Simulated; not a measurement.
Q: These are the eigenvalues of the occupied orbitals of an atom or ion with whole-number occupations (eV). Calculated with a radial shooting solver on a logarithmic mesh with Libxc functionals: Dirac Kohn-Sham, exchange-only PBE, spin-unpolarised, spherical densities, finite nucleus; Fermi nuclear charge, rms radius of each element as measured or else 0.836 A^(1/3) + 0.57 fm.

orbital  eigenvalue
1s1/2     -112683.9
2s1/2     -21003.49
2p1/2     -20267.18
2p3/2     -16642.21
3s1/2     -5322.174
3p1/2     -4983.158
3p3/2     -4150.468
3d3/2     -3604.085
3d5/2     -3434.108
4s1/2     -1385.797
4p1/2     -1232.766
4p3/2     -1016.850
4d3/2     -770.5097
4d5/2     -730.6646
4f5/2     -407.2858
4f7/2     -397.0097
5s1/2     -346.6655
5p1/2     -287.6037
5p3/2     -237.0353
5d3/2     -149.9097
5d5/2     -142.3418
6s1/2      -93.9970
6p1/2      -75.8372
6p3/2      -65.9914

Which element is it, and in what charge state? The configuration may be excited. Open shells, if any, fill j = l - 1/2 first.

A: Z = 91, protactinium, charge +5: Pa5+ in [Rn]. The list shows which subshells hold electrons but not how many an open one holds; the 1s level, -4141.1 hartree, gives Z - s = 91.0 by -(Z - s)^2/2, which with screening and relativity narrows Z to a few neighbours, and the depths of the outer levels then fix element, charge and occupations together.

Time and hardware: the run behind this took 0.2 s of wall time on one thread (processor not recorded).
